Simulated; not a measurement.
Fm79+, configuration [Ar] 3d3. Calculated with a radial shooting solver on a logarithmic mesh with Libxc functionals: Dirac Kohn-Sham, exchange-only PBE, spin-unpolarised, spherical densities, finite nucleus; open shells fill j = l - 1/2 first; Fermi nuclear charge, rms radius 5.89 fm (estimated from 0.836 A^(1/3) + 0.57 fm).

Normalised radial functions P(r) = r R(r) (large component), r in bohr:

| r | 2s1/2 | 3d3/2 |
|---|---|---|
| 0.0007715 | 1.2677 | 0.0003 |
| 0.001063 | 1.5248 | 0.0006 |
| 0.001463 | 1.8054 | 0.0011 |
| 0.002031 | 2.0983 | 0.0023 |
| 0.002797 | 2.3532 | 0.0046 |
| 0.003852 | 2.5174 | 0.0095 |
| 0.005305 | 2.4997 | 0.0197 |
| 0.007364 | 2.1667 | 0.0420 |
| 0.01014 | 1.4051 | 0.0877 |
| 0.01397 | 0.1397 | 0.1805 |
| 0.01939 | -1.5817 | 0.3672 |
| 0.0267 | -3.2938 | 0.6993 |
| 0.03677 | -4.3947 | 1.2381 |
| 0.05063 | -4.3028 | 1.9739 |
| 0.07029 | -3.0077 | 2.7340 |
| 0.0968 | -1.4189 | 3.0607 |
| 0.1333 | -0.3987 | 2.5929 |
| 0.1851 | -0.0527 | 1.4689 |
| 0.2548 | -0.0028 | 0.4944 |
| 0.3509 | 0.0000 | 0.0800 |

2s1/2: eigenvalue -34086 eV, 1 radial node at r = 0.0144 bohr, <r> = 0.0492 bohr, 90 % of the charge inside 0.0784 bohr. 3d3/2: eigenvalue -10776.5 eV, 0 radial nodes, <r> = 0.113 bohr, 90 % of the charge inside 0.173 bohr.

Cost: the calculation behind this took 0.06 s (wall time) on one thread (processor not recorded).
